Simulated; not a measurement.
Values are calculated unless marked as measured or tabulated.
Species: Am. Configuration: [Rn] 5f(up 3.5, down 3.5) 7s(up 1, down 1) (fractional occupations, a model configuration). Code: a radial shooting solver on a logarithmic mesh with Libxc functionals. Model: scalar-relativistic Kohn-Sham, PBEsol, spin-polarised, spherical densities, point nucleus.

Radial electron density D(r) = 4 pi r^2 rho(r):

r (bohr)   D(r) (e/bohr)
0.000621           14.38
0.0008552          21.78
0.001178           32.41
0.001635           47.53
0.002251           66.78
0.0031             89.68
0.00427            113.3
0.00588            131.9
0.008162           138.8
0.01124            131.5
0.01548            121.5
0.02132            130.8
0.02936            165.6
0.04075            188.6
0.05612            164.9
0.07729            151.3
0.1064             180.8
0.1466             153.3
0.2035             113.8
0.2802             133.4
0.3859             86.61
0.5314             46.19
0.7318             39.30
1.008              22.71
1.399              12.80
1.927              6.211
2.653              2.108
3.654             0.8746
5.032             0.3758
6.985            0.07784
9.619           0.006490
13.25          0.0001568

D(r) has 4 maxima, at r = 0.00803, 0.0404, 0.113, 0.278 bohr, and minima at 0.0164, 0.0713, 0.199 bohr, inside which lie 1.83, 10.80, 30.14 electrons.

Timing: the calculation behind this needed 2.9 s on one thread (processor not recorded).
